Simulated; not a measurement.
Results of a calculation; reference values are marked as such.
Q: Fm92+, 8 electrons, occupied as [He] 2s2 2p4 (the NIST ground configuration). Code: a radial shooting solver on a logarithmic mesh with Libxc functionals. Model: Dirac Kohn-Sham, PBE, spin-unpolarised, spherical densities, point nucleus; open shells are shared between the two j in proportion to 2j + 1. Some entries of the table are withheld. Estimate them.

orbital     occ.  eigenvalue (eV)  <r^2> (bohr^2)  <r> (bohr)
1s1/2          2        -154138.2       0.0002031     0.01194
2s1/2          2        -37991.06             (1)     0.04836
2p1/2    1.33333        -37341.99        0.001902         (2)
2p3/2    2.66667        -31167.75        0.002961         (3)
3s1/2          0        -15729.82             (4)      0.1180
3p1/2          0              (5)         0.01395         (6)
3p3/2          0              (7)         0.01813         (8)

A: 
(1) 2s1/2 <r^2> (bohr^2): 0.002840
(2) 2p1/2 <r> (bohr): 0.03854
(3) 2p3/2 <r> (bohr): 0.04938
(4) 3s1/2 <r^2> (bohr^2): 0.01608
(5) 3p1/2 eigenvalue (eV): -15516.63
(6) 3p1/2 <r> (bohr): 0.1089
(7) 3p3/2 eigenvalue (eV): -13745.72
(8) 3p3/2 <r> (bohr): 0.1249

Timing: the calculation behind this took 0.05 s of wall time on one thread (processor not recorded).
